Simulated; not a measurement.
Saddle point of CH₆BClO, singlet (BH₂Cl ([BH2][Cl]) + CH₄O ([CH3][OH]) → CH₅BO ([BH2][O][CH3]) + HCl; bonds formed: Cl2–H5; dative contacts that become bonds: B1–O6; bonds broken: B1–Cl2, H5–O6), PBE0-D4/def2-TZVP structure:

```xyz
10
angstrom
B -0.8259 -0.4110 -0.8275
Cl -0.1783 1.5895 -1.7313
H -0.0529 -1.2119 -1.2566
H -1.9803 -0.3887 -1.1087
H -0.3154 1.2276 -0.2920
O -0.5032 0.1958 0.4612
C 0.7341 -0.1800 1.0689
H 1.5686 0.0086 0.3885
H 0.7024 -1.2398 1.3208
H 0.8509 0.4100 1.9768
```

Energies are electronic, without zero-point energy. Barriers and step energies count from the start structure reached by relaxing down the imaginary mode; all methods use the PBE0-D4 structures, on which another method's saddle can fall below an end. Basis: def2-TZVPP, with def2-QZVPP for the basis limit; cores frozen in the correlated methods. B3LYP uses VWN-RPA correlation. Extrapolation: Hartree–Fock as exp(−7.88 √X), correlation as X^−2.97.

```csv
method,barrier (eV),step energy (eV)
SPW92,0.644,0.216
PBE-D4,0.704,0.010
BLYP-D4,0.700,-0.183
r2SCAN-D4,0.776,0.040
B97M-V,0.929,-0.020
PBE0-D4,0.849,0.066
B3LYP-D4,0.820,-0.123
r2SCAN0-D4,?,0.080
BHLYP-D4,0.978,-0.078
CAM-B3LYP-D4,?,-0.089
wB97X-V,?,0.017
wB97M-V,0.911,0.027
B2PLYP,0.861,-0.102
PBE-QIDH,0.931,0.089
RPA on PBE,0.881,-0.062
HF,1.178,-0.250
MP2,0.895,0.041
CCSD,0.992,-0.038
CCSD(T),0.927,-0.010
```

Question: Fill in the withheld barriers. (An estimate is asked for; the value comes from the calculation.)

Answer: By the calculation: wB97X-V 0.930; r2SCAN0-D4 0.884; CAM-B3LYP-D4 0.880 eV. Each is the energy of the saddle less that of the start structure, by the same method.

For comparison, the barrier by CCSD(T) at an estimated basis limit (MP2 extrapolated from triple and quadruple zeta, plus CCSD(T) − MP2 in triple zeta) is 0.929 eV.

The T1 diagnostic stays at or below 0.012.

The step is the kind of ligand exchange by which a precursor binds to a hydroxyl group, or is hydrolysed, in atomic layer deposition of oxides.

Labels in which every atom is bracketed show which atoms are joined, not bond orders.

For scale, one of the runs: CCSD(T)/def2-TZVPP, 219 basis functions (an equivalent command: `dft run in.yaml --threads 4`). The run took 65 s on 4 CPU threads (shared host), with 3.4 GiB of host memory at its peak.
